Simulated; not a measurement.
At4+, 81 electrons, occupied as [Hg] 6p1 (the NIST ground configuration).

Calculated with a radial shooting solver on a logarithmic mesh with Libxc functionals: scalar-relativistic Kohn-Sham, HCTH/407, spin-polarised, spherical densities, finite nucleus; open shells are filled with parallel spins first (spin-orbit coupling, left out, can overturn this in heavy ions); Fermi nuclear charge, rms radius 5.5391 fm.

Energy parts (hartree):
total: -22869.0177
kinetic: 26102.9329
electron-nucleus: -57152.5578
Hartree: 8603.3175
exchange-correlation: -422.7103

Orbitals (lengths in bohr, moments of r in powers of bohr; <r^-3> diverges for s and p1/2; r(max) is where P^2 peaks):
| orbital | occ. | eigenvalue (hartree) | <r^-3> | r(max) | <r> | <r^4> |
|---|---|---|---|---|---|---|
| 1s up | 1 | -3523.401 | - | 0.009307 | 0.01530 | 2.958e-07 |
| 1s down | 1 | -3523.400 | - | 0.009307 | 0.01530 | 2.958e-07 |
| 2s up | 1 | -640.6216 | - | 0.05435 | 0.06432 | 0.00004199 |
| 2s down | 1 | -640.6211 | - | 0.05435 | 0.06432 | 0.00004199 |
| 2p up | 3 | -545.5748 | 34170 | 0.04555 | 0.05882 | 0.00003567 |
| 2p down | 3 | -545.5739 | 34170 | 0.04555 | 0.05882 | 0.00003567 |
| 3s up | 1 | -157.6181 | - | 0.1533 | 0.1659 | 0.001495 |
| 3s down | 1 | -157.6174 | - | 0.1533 | 0.1659 | 0.001495 |
| 3p up | 3 | -130.6285 | 8042 | 0.1541 | 0.1684 | 0.001695 |
| 3p down | 3 | -130.6277 | 8042 | 0.1541 | 0.1684 | 0.001695 |
| 3d up | 5 | -104.2961 | 954.4 | 0.1256 | 0.1527 | 0.001300 |
| 3d down | 5 | -104.2954 | 954.5 | 0.1256 | 0.1527 | 0.001300 |
| 4s up | 1 | -38.37167 | - | 0.3434 | 0.3632 | 0.03178 |
| 4s down | 1 | -38.37062 | - | 0.3434 | 0.3631 | 0.03178 |
| 4p up | 3 | -29.51944 | 2023 | 0.3634 | 0.3881 | 0.04294 |
| 4p down | 3 | -29.51827 | 2023 | 0.3634 | 0.3881 | 0.04293 |
| 4d up | 5 | -19.64447 | 214.6 | 0.3680 | 0.4057 | 0.05616 |
| 4d down | 5 | -19.64312 | 214.6 | 0.3680 | 0.4057 | 0.05615 |
| 4f up | 7 | -8.82509 | 45.32 | 0.3267 | 0.4164 | 0.07957 |
| 4f down | 7 | -8.82356 | 45.33 | 0.3267 | 0.4163 | 0.07955 |
| 5s up | 1 | -8.45379 | - | 0.7352 | 0.7871 | 0.6828 |
| 5s down | 1 | -8.45111 | - | 0.7353 | 0.7872 | 0.6826 |
| 5p up | 3 | -5.89050 | 413.3 | 0.8180 | 0.8917 | 1.165 |
| 5p down | 3 | -5.88831 | 413.2 | 0.8182 | 0.8914 | 1.160 |
| 5d up | 5 | -3.03140 | 31.85 | 0.9597 | 1.105 | 3.053 |
| 5d down | 5 | -3.02421 | 32.08 | 0.9593 | 1.099 | 2.983 |
| 6s up | 1 | -2.15682 | - | 1.657 | 1.802 | 18.42 |
| 6s down | 1 | -2.11618 | - | 1.644 | 1.813 | 19.43 |
| 6p up | 1 | -1.56991 | 65.96 | 1.966 | 2.149 | 37.79 |
| 6p down | 0 | -1.54108 | 61.61 | 1.973 | 2.213 | 42.14 |

The highest occupied level is 6p up at -42.720 eV. The density falls to 0.001 e/bohr^3 at r = 3.46 bohr. Spin moment in Bohr magnetons: 1. The electron density at the nucleus is 3.804e+06 e/bohr^3 (large components only). The spin density at the nucleus is -4.089 e/bohr^3 (1s -0.864, 2s 0.242, 3s 0.182, 4s 0.023, 5s 1.532, 6s -5.204).

Run time: the calculation behind this needed 0.44 s of wall time on one thread (processor not recorded).
